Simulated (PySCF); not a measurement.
# Substituent effects on chemical shifts

Parent skeleton `[GeH3:1][GeH2:2][GeH3:3]`; one hydrogen on atom 1 is replaced by X. Hydrogens on one atom are averaged.

- geometry from PBE0-D3(BJ)/def2-SVP
- σ from GIAO-PBE0/pcSseg-1
- code: PySCF 2.14
- gas phase, averaged over atoms made equivalent by symmetry, fast rotation or ring inversion, relativity neglected, one computed conformer

Referencing at the same level of theory: 73Ge vs GeMe4; 1H vs TMS.

Parent (X = H): Ge1 -319.2, Ge2 -337.4, Ge3 -319.2, H(Ge1) 3.70, H(Ge2) 3.58, H(Ge3) 3.70 ppm. Effects are Δδ = δ(X) − δ(H), positive for deshielding.

Known members:
| X | Ge1 | Ge2 | Ge3 | H(Ge1) | H(Ge2) | H(Ge3) |
| --- | --- | --- | --- | --- | --- | --- |
| CH2CF3 | +100.9 | +5.0 | -1.9 | +0.41 | +0.07 | +0.05 |
| CHO | +74.7 | -26.6 | +14.7 | +0.75 | -0.17 | +0.32 |
| N(SiH3)2 | +239.0 | -3.2 | +4.3 | +1.44 | +0.01 | +0.16 |

Four more derivatives gave (Δδ, ppm):
```
compound     Ge1    Ge2   Ge3  H(Ge1)  H(Ge2)  H(Ge3)
       1   -46.5   +3.4  -0.1   -0.22   +0.07   +0.05
       2   +57.3   +8.2  -3.7   +0.72   +0.00   +0.03
       3  +348.5  +15.0  -5.9   +2.20   +0.18   +0.10
       4   +95.2  -11.4  +5.6   +0.41   -0.01   +0.00
```

**Question.** Their substituents are BF2, CH2F, F, propynyl. Which is which?

**Answer.** 1: X = BF2 (F[B](F)[GeH2][GeH2][GeH3]); 2: X = propynyl (CC#[C][GeH2][GeH2][GeH3]); 3: X = F ([F][GeH2][GeH2][GeH3]); 4: X = CH2F (F[CH2][GeH2][GeH2][GeH3]).

Timing: 8 timed runs behind this (PBE0/pcSseg-1 NMR shielding; inputs of 11 to 19 atoms) took 26 to 85 s of wall time each (median 38 s), on one thread of Arm Neoverse V1 or Arm Neoverse V2 (where recorded). Some hosts were shared, so the times are rough.
